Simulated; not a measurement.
All-electron atom: Og in [Rn] 5f14 6d10 7s2 7p5.75 7d0.25 (fractional occupations, a model configuration). Method: Dirac Kohn-Sham, LDA (Slater exchange, Perdew-Wang correlation), spin-unpolarised, spherical densities, point nucleus; open shells fill j = l - 1/2 first; computed with a radial shooting solver on a logarithmic mesh with Libxc functionals.

Normalised radial functions P(r) = r R(r) (large component), r in bohr:

| r | 7p1/2 |
|---|---|
| 0.0004264 | 0.0182 |
| 0.0007524 | 0.0250 |
| 0.001328 | 0.0351 |
| 0.002343 | 0.0502 |
| 0.004102 | 0.0718 |
| 0.007239 | 0.0994 |
| 0.01278 | 0.1164 |
| 0.02255 | 0.0732 |
| 0.03979 | -0.0740 |
| 0.07021 | -0.1416 |
| 0.1239 | 0.1467 |
| 0.2169 | 0.0256 |
| 0.3828 | -0.2281 |
| 0.6756 | 0.4262 |
| 1.192 | -0.3796 |
| 2.104 | -0.7691 |
| 3.713 | -0.2295 |
| 6.552 | -0.0132 |
| 11.47 | -0.0001 |
| 20.24 | 0.0000 |
| 35.72 | 0.0000 |
| 63.04 | 0.0000 |

7p1/2: eigenvalue -16.348 eV, 5 radial nodes at r = 0.0311, 0.0974, 0.223, 0.462, 0.993 bohr, <r> = 2.08 bohr, 90 % of the charge inside 3.02 bohr.

Run time: the run behind this took 0.39 s on one thread (processor not recorded).
